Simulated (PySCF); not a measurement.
Isomers of C7H10OSi, from PBE0-D3(BJ)/def2-SVP geometry optimisation, gas phase (PySCF 2.14.0). One conformer each, no zero-point energy, no frequencies.

**Question.** Which isomer lies lowest at this level?
A. `[CH:1]#[C:2][C@@H:3]1[CH2:4][Si@@H:5]1/[CH:6]=[CH:7]/[O:8][CH3:9]` with C4–Si5–C6–C7 149°, C6–C7–O8–C9 -1°: A = 2248, B = 717.3, C = 579.0 MHz, dipole 1.81 D
B. `[CH:1]#[C:2][SiH2:3][O:4]/[CH:5]=[CH:6]\[CH2:7][CH:8]=[CH2:9]` with C2–Si3–O4–C5 -46°, Si3–O4–C5–C6 -161°, C5–C6–C7–C8 -115°, C6–C7–C8–C9 -119°: A = 4040, B = 475.1, C = 451.7 MHz, dipole 1.84 D
C. `[CH:1]#[C:2][C@@H:3]1[CH2:4][Si@@H:5]1/[CH:6]=[CH:7]\[O:8][CH3:9]` with C4–Si5–C6–C7 135°, C6–C7–O8–C9 175°: A = 3272, B = 622.3, C = 549.0 MHz, dipole 3.74 D
D. `[CH:1]#[C:2][C@@H:3]1[CH2:4][Si@H:5]1/[CH:6]=[CH:7]/[O:8][CH3:9]` with C4–Si5–C6–C7 -23°, C6–C7–O8–C9 0°: A = 4664, B = 515.9, C = 501.4 MHz, dipole 3.20 D

**Answer.** B. That is `C#C[SiH2]O/C=C\CC=C`, 27.5 kcal/mol below the next.

```json
{"SMILES": "C#C[SiH2]O/C=C\\CC=C", "mapped SMILES": "[CH:1]#[C:2][SiH2:3][O:4]/[CH:5]=[CH:6]\\[CH2:7][CH:8]=[CH2:9]", "E (Eh)": "-636.52910", "relative (kcal/mol)": "0.0", "relative (kJ/mol)": "0.0", "dipole (D)": "1.84"}
{"SMILES": "C#C[C@@H]1C[Si@@H]1/C=C/OC", "mapped SMILES": "[CH:1]#[C:2][C@@H:3]1[CH2:4][Si@@H:5]1/[CH:6]=[CH:7]/[O:8][CH3:9]", "E (Eh)": "-636.48527", "relative (kcal/mol)": "27.5", "relative (kJ/mol)": "115.1", "dipole (D)": "1.81"}
{"SMILES": "C#C[C@@H]1C[Si@H]1/C=C/OC", "mapped SMILES": "[CH:1]#[C:2][C@@H:3]1[CH2:4][Si@H:5]1/[CH:6]=[CH:7]/[O:8][CH3:9]", "E (Eh)": "-636.48401", "relative (kcal/mol)": "28.3", "relative (kJ/mol)": "118.4", "dipole (D)": "3.20"}
{"SMILES": "C#C[C@@H]1C[Si@@H]1/C=C\\OC", "mapped SMILES": "[CH:1]#[C:2][C@@H:3]1[CH2:4][Si@@H:5]1/[CH:6]=[CH:7]\\[O:8][CH3:9]", "E (Eh)": "-636.48162", "relative (kcal/mol)": "29.8", "relative (kJ/mol)": "124.7", "dipole (D)": "3.74"}
```

As drawn, the lowest has an Si–O bond, which the highest lacks; the highest has a three-membered ring, which the lowest lacks.

Cost: 4 timed runs behind this (PBE0-D3(BJ)/def2-SVP geometry optimisation; inputs of 19 atoms) needed 4 to 9.5 min of wall time each, on one thread of AMD EPYC or Arm Neoverse N1. The hosts were shared, so the times are rough.
